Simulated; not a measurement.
A structure relaxed at PBE-D4/def2-SVP, charge 0, singlet:

Cartesian coordinates in Å:
```
C 1.756 -0.174 1.503
C -1.770 -1.234 -0.881
C 0.732 -1.125 -0.614
C -0.763 -0.297 1.228
C 0.437 1.938 1.195
C -0.589 0.990 -0.923
C 1.929 1.111 -0.645
C -1.930 -1.111 0.645
C 0.589 -0.990 0.923
C 1.770 1.234 0.881
C -0.437 -1.938 -1.195
C -1.756 0.174 -1.503
C 0.763 0.297 -1.228
C -0.732 1.125 0.614
H 2.718 -0.693 1.300
H 1.656 -0.104 2.608
H -2.613 -1.822 -1.301
H 1.694 -1.637 -0.842
H -0.882 -0.210 2.332
H 0.311 2.049 2.294
H 0.435 2.963 0.765
H -0.582 2.007 -1.375
H 2.895 0.618 -0.891
H 1.956 2.120 -1.110
H -1.957 -2.120 1.110
H -2.895 -0.618 0.891
H 0.582 -2.007 1.375
H 2.613 1.822 1.301
H -0.435 -2.964 -0.765
H -0.311 -2.049 -2.294
H -1.656 0.104 -2.608
H -2.718 0.692 -1.300
H 0.882 0.210 -2.332
H -1.694 1.637 0.842
```

Q: Give its formula and point group.

A: C₁₄H₂₀, a nanocrystal cut from cubic diamond. Point group D3d (tolerance 0.1 Å).

Q: Summarise the bond lengths by kind (pairs closer than 1.2 times the sum of covalent radii, bridged metal pairs left out).

A: 18 × C–C 1.54 to 1.55 Å; 20 × C–H 1.11 Å.

Run time: the PBE-D4/def2-SVP relaxation behind this (34 atoms in its input) took 20 s on one NVIDIA H100 GPU, with 2 threads of AMD EPYC 7R13. The command was `dft run in.yaml --threads 2 --pin off --events-out ev --progress --plain --max-ram 32768MiB --backend cuda --devices 0, --max-vram 18GiB`. The host and GPU were shared, and the program was a development build.
